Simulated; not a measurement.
Results of a calculation; reference values are marked as such.
Lr27+, 76 electrons, occupied as [Xe] 4f14 5d8.

Level of theory: scalar-relativistic Kohn-Sham, PBE, spin-polarised, spherical densities, finite nucleus; open shells are filled with parallel spins first (spin-orbit coupling, left out, can overturn this in heavy ions); Fermi nuclear charge, rms radius 5.95 fm (estimated from 0.836 A^(1/3) + 0.57 fm) (a radial shooting solver on a logarithmic mesh with Libxc functionals).

Energy parts (eV):
| part | energy |
|---|---|
| total | -1012529.00 |
| kinetic | 1260469.69 |
| electron-nucleus | -2570180.38 |
| Hartree | 312187.00 |
| exchange-correlation | -15005.31 |

Orbitals (lengths in bohr, moments of r in powers of bohr; <r^-3> diverges for s and p1/2):
| orbital | occ. | eigenvalue (eV) | <r> | <r^4> | <r^-3> |
|---|---|---|---|---|---|
| 1s up | 1 | -154481.6 | 0.01143 | 1.044e-07 | - |
| 1s down | 1 | -154481.6 | 0.01143 | 1.044e-07 | - |
| 2s up | 1 | -30818.83 | 0.04791 | 0.00001345 | - |
| 2s down | 1 | -30818.12 | 0.04791 | 0.00001344 | - |
| 2p up | 3 | -24564.97 | 0.04634 | 0.00001404 | 78110 |
| 2p down | 3 | -24564.33 | 0.04634 | 0.00001404 | 78110 |
| 3s up | 1 | -8592.994 | 0.1241 | 0.0004724 | - |
| 3s down | 1 | -8592.669 | 0.1241 | 0.0004723 | - |
| 3p up | 3 | -6898.943 | 0.1311 | 0.0006239 | 19850 |
| 3p down | 3 | -6898.596 | 0.1311 | 0.0006238 | 19850 |
| 3d up | 5 | -5681.591 | 0.1201 | 0.0004909 | 1958 |
| 3d down | 5 | -5681.035 | 0.1201 | 0.0004909 | 1958 |
| 4s up | 1 | -2845.128 | 0.2650 | 0.008926 | - |
| 4s down | 1 | -2844.479 | 0.2650 | 0.008925 | - |
| 4p up | 3 | -2291.604 | 0.2903 | 0.01320 | 5594 |
| 4p down | 3 | -2291.025 | 0.2903 | 0.01319 | 5592 |
| 4d up | 5 | -1826.108 | 0.2989 | 0.01591 | 516.1 |
| 4d down | 5 | -1825.416 | 0.2989 | 0.01588 | 516.1 |
| 4f up | 7 | -1367.762 | 0.2858 | 0.01502 | 121.0 |
| 4f down | 7 | -1367.050 | 0.2857 | 0.01497 | 121.0 |
| 5s up | 1 | -1179.399 | 0.5191 | 0.1232 | - |
| 5s down | 1 | -1176.699 | 0.5186 | 0.1229 | - |
| 5p up | 3 | -988.1701 | 0.5775 | 0.1904 | 1673 |
| 5p down | 3 | -985.0638 | 0.5773 | 0.1903 | 1677 |
| 5d up | 5 | -811.0277 | 0.6297 | 0.2770 | 146.6 |
| 5d down | 3 | -807.8501 | 0.6298 | 0.2777 | 146.7 |

The highest occupied level is 5d down at -807.85 eV. Spin moment in Bohr magnetons: 2.

The run behind this took 0.3 s (wall time) on one thread (processor not recorded).
